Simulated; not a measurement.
The numbers below are computed, except where a source is named.
Rg, 111 electrons, occupied as [Hg] 5f14 6p5.5 6d10 7s1 7p0.5 (fractional occupations, a model configuration).

Code: a radial shooting solver on a logarithmic mesh with Libxc functionals. Model: Dirac Kohn-Sham, LDA (Slater exchange, Perdew-Wang correlation), spin-unpolarised, spherical densities, point nucleus; open shells fill j = l - 1/2 first.

Energy parts (hartree):
part                        energy
total                  -46322.7441
kinetic                 66966.1931
electron-nucleus      -129167.9993
Hartree                 16549.0290
exchange-correlation     -669.9668

Orbitals (lengths in bohr, moments of r in powers of bohr; <r^-3> diverges for s and p1/2):
orbital  occ.  eigenvalue (hartree)      <r^2>       <r^4>  <r^-3>  small-component weight
1s1/2       2             -6909.825  0.0001434   6.465e-08       -                2.04e-01
2s1/2       2             -1397.908   0.002045   7.818e-06       -                5.02e-02
2p1/2       2             -1353.493   0.001333   4.157e-06       -                5.03e-02
2p3/2       4             -973.3325   0.002486  0.00001223   71490                3.81e-02
3s1/2       2             -373.0236    0.01355   0.0002830       -                1.76e-02
3p1/2       2             -353.3911    0.01191   0.0002313       -                1.75e-02
3p3/2       4             -261.6295    0.01791   0.0005035   19340                1.39e-02
3d3/2       4             -233.9995    0.01312   0.0003033    3504                1.38e-02
3d5/2       6             -218.2310    0.01463   0.0003692    2350                1.30e-02
4s1/2       2             -105.7297    0.06110    0.005346       -                6.82e-03
4p1/2       2             -96.54892    0.05962    0.005211       -                6.70e-03
4p3/2       4             -70.50546    0.08398     0.01019    5638                5.29e-03
4d3/2       4             -57.12505    0.07982    0.009679   998.3                5.07e-03
4d5/2       6             -52.90620    0.08674     0.01137   645.2                4.78e-03
4f5/2       6             -35.31901    0.07453    0.009383   175.1                4.43e-03
4f7/2       8             -34.08276    0.07757     0.01011   158.8                4.31e-03
5s1/2       2             -27.05222     0.2371     0.07810       -                2.57e-03
5p1/2       2             -23.05234     0.2476     0.08647       -                2.45e-03
5p3/2       4             -15.62538     0.3464      0.1691    1598                1.88e-03
5d3/2       4             -10.06461     0.3932      0.2268   254.5                1.64e-03
5d5/2       6              -9.01596     0.4285      0.2697   160.7                1.52e-03
6s1/2       2              -4.74290      1.002       1.412       -                7.47e-04
6p1/2       2              -3.34687      1.162       1.945       -                6.46e-04
5f5/2       6              -2.49889     0.6094      0.6289   31.52                1.08e-03
5f7/2       8              -2.28425     0.6402      0.6981   28.01                1.04e-03
6p3/2     3.5              -1.84931      1.784       4.689   298.9                4.28e-04
6d3/2       4              -0.36172      3.474       21.87   27.40                2.29e-04
7s1/2       1              -0.35432      7.132       80.73       -                1.02e-04
6d5/2       6              -0.25554      4.218       33.91   15.46                1.91e-04
7p1/2     0.5              -0.11499      13.16       313.7       -                5.32e-05
7p3/2       0              -0.03556      30.12        1808   11.83                2.12e-05

The highest occupied level is 7p1/2 at -3.129 eV. The density falls to 0.001 e/bohr^3 at r = 4.45 bohr.

Time and hardware: the calculation behind this needed 0.23 s on one thread (processor not recorded).
